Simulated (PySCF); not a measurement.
Core levels of [In(CN)H3]-, [CH$_{3}$InN]-

Geometry (Å), atoms numbered from 1 in this order:
```xyz
6

In    0.013   -0.021   -0.717
C     0.005    0.005    1.524
N     0.002    0.005    2.690
H     1.721   -0.020   -1.181
H    -0.845    1.444   -1.218
H    -0.832   -1.509   -1.168
```

Total charge -1.

Calculated values (PySCF 2.14 with density-fitted X2C routines): core levels, PBE0/pcJ-1 (dyall-v2z on In), gas phase, finite nuclei, PBE0-D3(BJ)/def2-SVP geometry.

Spinor energies are not binding energies: they lack relaxation and carry the functional's self-interaction error, while the splittings of deep shells compare well with spectra.

(1) List the spinor energies −ε of In1 between 25 eV and 9 keV with their spin–orbit splittings (two-component X2C with spin–orbit coupling (screened-nuclear two-electron part)).

(2) What binding energies does ΔSCF with one localised hole give?

## Answers

(1) 
```tsv
shell	−ε (eV)	splitting (eV)
2s	4179.7	
2p1/2	3894.3	210.49
2p3/2	3683.8	
3s	798.9	
3p1/2	683.6	38.46
3p3/2	645.1	
3d3/2	441.6	7.75
3d5/2	433.9	
4s	120.73	
4p1/2	82.53	6.75
4p3/2	75.78
```

(2) 
```tsv
atom	line	binding energy (eV)	−ε less binding energy (eV)	partner line (eV)
In1	3d5/2	443.82	-9.93	3d3/2 451.58
```

−ε falls short of the binding energy where the functional's self-interaction lifts the orbital by more than relaxation lowers the ion. The partner line adds the orbital splitting. Absolute values are off by a few eV, shifts between compounds are better.

Timing: the PySCF run behind this (6 atoms in its input) needed 40 s of wall time on one thread of Intel Xeon Platinum 8259CL, with a peak memory of 0.89 GiB. The host was shared with other jobs.
